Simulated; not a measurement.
Reactions of C2H10OSi2 (`CO[SiH2]C[SiH3]`).

Computed with an electronic-structure code on PBE0-D4/def2-TZVP structures; ΔE is electronic, products minus reactants. CCSD(T)/CBS is the MP2 limit (def2-TZVPP, def2-QZVPP) plus CCSD(T) − MP2 in def2-TZVPP, frozen cores. This one scheme is used for every species. DFT in def2-TZVPP. For Ga, Se outer-core shells are correlated without core-valence functions, which leaves a few kJ/mol of doubt a bond. Scalar relativity is left out up to krypton. One conformer a species, not always the lowest. Close contacts that the SMILES don't draw, and that count in the energies: Al···F 2.14 Å in `FC[BH][AlH2]`.

```tsv
reaction	PBE-D4 (eV)	B2PLYP (eV)
`CO[SiH2]C[SiH3]` + `FC[BH][AlH2]` → `CO[SiH2][BH][AlH2]` + `FCC[SiH3]`	0.74	0.81
`CO[SiH2]C[SiH3]` + HCl → `CO[SiH2]Cl` + `C[SiH3]`	-1.03	-1.11
`CO[SiH2]C[SiH3]` + `OC(F)[SeH]` → `OC(F)([SiH3])[SeH]` + `CO[SiH2]C`	0.34	0.39
`CO[SiH2]C[SiH3]` + `[NH2][GaH][OH]` → `[NH2][GaH][O][SiH3]` + `CO[SiH2]C`	-0.90	-1.10
```

Task: Give the CCSD(T)/CBS values in the same order. (Best estimate.)

Result: the program gave: 0.81, -1.05, 0.37, -1.03 eV.

Largest T1 diagnostic: 0.014, for `[NH2][GaH][OH]`.

Wall times of runs on species here (2 to 12 atoms): CCSD(T)/def2-QZVPP single point, 0.95 s on 2 threads; PBE0-D4/def2-TZVP vibrational analysis (10 runs), 1.5 s to 5.5 min each on 2 to 4 threads. They ran on various AMD EPYC and Arm Neoverse processors (where recorded). Some hosts were shared, and the program was a development build.
